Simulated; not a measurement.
All-electron atom: Pa IX in [Kr] 4d10 4f14 5s2 5p5 5d10 6s2 6p4 (not the ground configuration). Method: scalar-relativistic Kohn-Sham, LDA (Slater exchange, Perdew-Wang correlation), spin-polarised, spherical densities, finite nucleus; open shells are filled with parallel spins first (spin-orbit coupling, left out, can overturn this in heavy ions); Fermi nuclear charge, rms radius 5.6995 fm; computed with a radial shooting solver on a logarithmic mesh with Libxc functionals.

X-ray form factor f0, the Fourier transform of the density (f0(0) = 83):

sin(theta)/lambda (1/angstrom)  f0 (electrons)
0.05                                    82.388
0.1                                     80.636
0.15                                    77.965
0.2                                     74.680
0.25                                    71.090
0.3                                     67.450
0.4                                     60.635
0.5                                     54.753
0.6                                     49.693
0.8                                     41.365
1                                       34.905
1.25                                    28.673
1.5                                     23.795
2                                       17.325

Time and hardware: the calculation behind this took 0.38 s of wall time on one thread (processor not recorded).
